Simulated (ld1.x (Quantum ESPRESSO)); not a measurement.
# Building the TM potential for Ba (Z = 56) (PBE, scalar-relativistic).

```
Element                 : Ba (Z = 56)
Generator               : ld1.x (Quantum ESPRESSO) 7.5
Type                    : norm-conserving Troullier–Martins (Kleinman–Bylander form)
Functional              : PBE
Relativity              : scalar-relativistic
Frozen core             : [Kr] 4d10
Valence charge          : 10
Reference configuration : 5s2 5p6 5d0 6s1 6p1
Partial waves           : 5p (bound): rc 2.05 bohr; 5d (bound, empty): rc 2.45 bohr; 5s (bound): rc 2.55 bohr
Local potential         : the s channel
Core correction         : Bessel-smoothed model core inside 1.55 bohr
```

Occupied shells without a wave of their own: 6p, 6s. They enter only through the test configuration that unscreens the potential, and ld1.x also counts them in the model core charge.

All-electron outer shells of the reference configuration (PBE, scalar-relativistic, ld1.x):

| shell | level (eV) | outermost node (bohr) | outermost maximum (bohr) |
| --- | --- | --- | --- |
| 4p | -182.17 | 0.35 | 0.65 |
| 4d | -90.85 | 0.32 | 0.70 |
| 5s | -34.83 | 0.80 | 1.47 |
| 5p | -19.86 | 0.86 | 1.67 |
| 6s | -3.81 | 1.96 | 4.10 |
| 5d | -2.83 | 1.00 | 2.43 |
| 6p | -1.74 | 2.35 | 5.34 |

Does this generation succeed?

No. ld1.x (Quantum ESPRESSO) 7.5 stopped with "run_pseudo: Errors in PS-KS equation": the pseudo-atom solver did not find the valence states with the expected number of nodes, which is the usual sign of a ghost state.

The calculation behind this lasted 0.6 s of wall time on one thread (processor not recorded).
